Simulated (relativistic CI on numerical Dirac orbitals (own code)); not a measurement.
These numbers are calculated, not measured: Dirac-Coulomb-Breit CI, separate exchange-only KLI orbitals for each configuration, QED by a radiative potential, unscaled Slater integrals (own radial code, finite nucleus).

The strongest absorption lines from the ground level of an ion, among the configurations computed and to levels below about 3850 eV (vacuum wavelength in nm, gf): 0.46114 (0.052), 0.47449 (0.068), 0.64624 (0.12), 0.69575 (0.23), 2.9011 (1.3), 8.8264 (0.19).

Q: Which ion is it?
A. Hg51+
B. At56+
C. Fm71+
D. Th61+

A: D. Th61+ has 29 electrons and the ground level 3d¹⁰4s ²S1/2; the strongest line goes to 3d¹⁰4p ²P°3/2. The pattern of lines fixes the number of electrons, and along that sequence the line energies rise steadily with the charge (about as its square where n changes within one kind of shell, about linearly where n is kept but much faster in heavy ions where fine structure, which grows about as Z⁴, sets the gap, and irregularly where shells cross), which fixes Z. Configurations outside the model, such as inner-shell arrays, can give stronger lines. At this charge energies of transitions that change n are usually good to better than 1 %, and those within a shell (Δn = 0) to a few per cent.

LS names give the leading component of a level, which can be under half, so a name can repeat, a term be missing and a line seem to break the LS rules.

The calculation behind this needed 0.59 s of wall time on one thread (processor not recorded).
